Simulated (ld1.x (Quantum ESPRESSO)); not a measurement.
## Cutoff test, Md, TM

```json
{
  "Element": "Md",
  "Generator": "ld1.x (Quantum ESPRESSO) 7.5",
  "Type": "norm-conserving Troullier–Martins (Kleinman–Bylander form)",
  "Functional": "PBEsol",
  "Relativity": "scalar-relativistic",
  "Frozen core": "[Xe] 4f14 5d10 5f12",
  "Valence charge": "11",
  "Reference configuration": "6s2 6p6 6d1 7s2 7p0",
  "Partial waves": "6s (bound): rc 1.25 bohr; 6p (bound): rc 2.45 bohr; 6d (bound): rc 3.65 bohr",
  "Local potential": "all-electron potential smoothed inside 1.70 bohr (lloc = -1)",
  "Core correction": "Bessel-smoothed model core inside 1.25 bohr"
}
```

Occupied shells without a wave of their own: 7s. They enter only through the test configuration that unscreens the potential, and ld1.x also counts them in the model core charge.

The pseudo-atom Hamiltonian at the reference potential is diagonalised in spherical Bessel functions j_l(qr) that vanish at 20 bohr, with q² up to the cutoff. All-electron valence levels (Ry): 6s -4.8917, 7s -0.3675, 6p -2.1141, 7p -0.0783, 6d -0.1117.

Question: How do the lowest levels (Ry) of each channel move with the cutoff, and are there ghosts?

Answer:

| cutoff (Ry) | s #1 | s #2 | s #3 | p #1 | p #2 | d #1 | d #2 | f #1 | f #2 | Σ f·Δε (mRy) |
| --- | --- | --- | --- | --- | --- | --- | --- | --- | --- | --- |
| 8 | -3.8931 | -0.2716 | 0.0061 | -2.0225 | -0.0716 | -0.0946 | 0.0552 | 0.0966 | 0.2132 | 2752.4 |
| 15 | -4.3297 | -0.3047 | 0.0021 | -2.1131 | -0.0815 | -0.1116 | 0.0538 | 0.0965 | 0.2130 | 1252.4 |
| 25 | -4.7610 | -0.3490 | -0.0029 | -2.1139 | -0.0819 | -0.1116 | 0.0538 | 0.0965 | 0.2130 | 296.3 |
| 40 | -4.8411 | -0.3591 | -0.0040 | -2.1141 | -0.0821 | -0.1117 | 0.0538 | 0.0965 | 0.2130 | 114.7 |
| 60 | -4.8695 | -0.3627 | -0.0044 | -2.1141 | -0.0822 | -0.1117 | 0.0538 | 0.0965 | 0.2130 | 50.6 |
| 90 | -4.8894 | -0.3654 | -0.0047 | -2.1141 | -0.0822 | -0.1117 | 0.0538 | 0.0965 | 0.2130 | 5.3 |
| 120 | -4.8902 | -0.3655 | -0.0047 | -2.1141 | -0.0822 | -0.1117 | 0.0538 | 0.0965 | 0.2130 | 3.4 |
| 180 | -4.8916 | -0.3657 | -0.0047 | -2.1141 | -0.0822 | -0.1117 | 0.0538 | 0.0965 | 0.2130 | 0.2 |
| 400 | -4.8917 | -0.3658 | -0.0047 | -2.1141 | -0.0822 | -0.1117 | 0.0538 | 0.0965 | 0.2130 | 0.0 |

Result: no extra level below or beside the all-electron valence levels (s, p, d, f tested); 10 mRy is reached at 80 Ry and 1 mRy at 140 Ry.

ld1.x takes every shell without a wave as core, so the model core holds the 7s electrons as well and exchange and correlation see them twice. This cancels in the reference configuration, but the file is broken for other ones, and its errors say nothing about a proper core correction. Its largest configuration-test error is -1138 meV.

Cost: the calculation behind this took 3.2 s of wall time on one thread (processor not recorded).
